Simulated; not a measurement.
All-electron atom: Sr2+ in [Ar] 3d10 4s1 4p6 5s1 (not the ground configuration).

Calculated with a radial shooting solver on a logarithmic mesh with Libxc functionals: non-relativistic Kohn-Sham, PBE, spin-polarised, spherical densities, point nucleus; open shells are filled with parallel spins first (spin-orbit coupling, left out, can overturn this in heavy ions); relativity is left out, which matters for an element this heavy.

Energy parts (eV):
total: -85194.052
kinetic: 85150.451
electron-nucleus: -202375.138
Hartree: 34823.428
exchange-correlation: -2792.793

Orbitals (lengths in bohr, moments of r in powers of bohr; r(max) is where P^2 peaks):
[
 {"orbital": "1s up", "occ.": "1", "eigenvalue (eV)": "-15635.06", "r(max)": "0.02656", "<r>": "0.04018"},
 {"orbital": "1s down", "occ.": "1", "eigenvalue (eV)": "-15634.89", "r(max)": "0.02656", "<r>": "0.04018"},
 {"orbital": "2s up", "occ.": "1", "eigenvalue (eV)": "-2106.828", "r(max)": "0.1493", "<r>": "0.1770"},
 {"orbital": "2s down", "occ.": "1", "eigenvalue (eV)": "-2106.702", "r(max)": "0.1493", "<r>": "0.1770"},
 {"orbital": "2p up", "occ.": "3", "eigenvalue (eV)": "-1921.497", "r(max)": "0.1178", "<r>": "0.1523"},
 {"orbital": "2p down", "occ.": "3", "eigenvalue (eV)": "-1921.364", "r(max)": "0.1178", "<r>": "0.1523"},
 {"orbital": "3s up", "occ.": "1", "eigenvalue (eV)": "-343.8883", "r(max)": "0.4460", "<r>": "0.5032"},
 {"orbital": "3s down", "occ.": "1", "eigenvalue (eV)": "-343.6582", "r(max)": "0.4461", "<r>": "0.5031"},
 {"orbital": "3p up", "occ.": "3", "eigenvalue (eV)": "-276.0566", "r(max)": "0.4351", "<r>": "0.5031"},
 {"orbital": "3p down", "occ.": "3", "eigenvalue (eV)": "-275.8125", "r(max)": "0.4352", "<r>": "0.5029"},
 {"orbital": "3d up", "occ.": "5", "eigenvalue (eV)": "-153.3095", "r(max)": "0.3762", "<r>": "0.4962"},
 {"orbital": "3d down", "occ.": "5", "eigenvalue (eV)": "-153.0391", "r(max)": "0.3761", "<r>": "0.4955"},
 {"orbital": "4s up", "occ.": "1", "eigenvalue (eV)": "-60.1631", "r(max)": "1.202", "<r>": "1.350"},
 {"orbital": "4s down", "occ.": "0", "eigenvalue (eV)": "-58.8082", "r(max)": "1.203", "<r>": "1.353"},
 {"orbital": "4p up", "occ.": "3", "eigenvalue (eV)": "-42.8067", "r(max)": "1.307", "<r>": "1.504"},
 {"orbital": "4p down", "occ.": "3", "eigenvalue (eV)": "-41.5197", "r(max)": "1.311", "<r>": "1.509"},
 {"orbital": "5s up", "occ.": "1", "eigenvalue (eV)": "-16.1663", "r(max)": "3.095", "<r>": "3.377"},
 {"orbital": "5s down", "occ.": "0", "eigenvalue (eV)": "-14.9293", "r(max)": "3.072", "<r>": "3.328"}
]

The highest occupied level is 5s up at -16.166 eV. The configuration is held as typed, so some empty levels lie below it. The electron density at the nucleus is 3.803e+04 e/bohr^3.

The calculation behind this took 0.2 s on one thread (processor not recorded).
